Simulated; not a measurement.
Isolated molecules relaxed with PBE0-D4/def2-TZVP; ΔE leaves out vibrations. CBS: MP2 limit from def2 TZ/QZ plus the TZ coupled-cluster correction, frozen cores. This one scheme is used for every species. Functionals use def2-TZVPP. For Ga outer-core shells are correlated without core-valence functions, which leaves a few kJ/mol of doubt a bond. Scalar relativity is left out up to krypton. Each species was taken in one conformer, which may not be the lowest.

Reaction (substitution at a C–Si bond): `CC(C)[SiH](F)F` + `[OH][GaH][Cl]` → `CC(C)[O][GaH][Cl]` + `F[SiH2]F`

(1) Is it downhill or uphill in electronic energy at CCSD(T)/CBS, and by how much? (An estimate is asked.)

(2) What do these levels give: B2PLYP, PBE, r2SCAN, MP2/def2-QZVPP, HF/CBS(def2), CCSD/CBS(def2)? (Estimate.)

Largest T1 diagnostic among the species: 0.013.

Answers

(1) Computed: Uphill: ΔE = +17.3 kcal/mol.

(2) Computed: B2PLYP 16.9, PBE 18.2, r2SCAN 17.9, MP2/def2-QZVPP 18.1, HF/CBS(def2) 15.2, CCSD/CBS(def2) 17.5 kcal/mol.

The D4 term adds −0.9 kcal/mol with B3LYP and −0.5 kcal/mol with PBE0; it sums over pairs of atoms, weighted by their polarisabilities, and B3LYP, whose exchange is more repulsive, gets the larger term. In def2-TZVPP, CCSD(T) changes the Hartree–Fock value by +1.2 kcal/mol (the triples alone add −0.2 kcal/mol) and MP2 changes it by +2.4 kcal/mol.

B3LYP here is the variant with VWN-RPA as its local correlation; programs differ in this.

Wall-clock times of runs on species here (5 to 14 atoms): PBE0-D4/def2-TZVPP single point (4 runs), 0.6 to 12 s each on 2 to 4 threads, plus one NVIDIA H100 GPU for 2 of the runs; PBE0-D4/def2-TZVP vibrational analysis (3 runs), 4.1 s to 2.5 min each on 2 to 4 threads, plus one NVIDIA H100 GPU for one of the runs. They ran on AMD EPYC 7R13 or Arm Neoverse V2 (where recorded). Some hosts and some GPUs were shared, so the times are rough. The program was a development build.
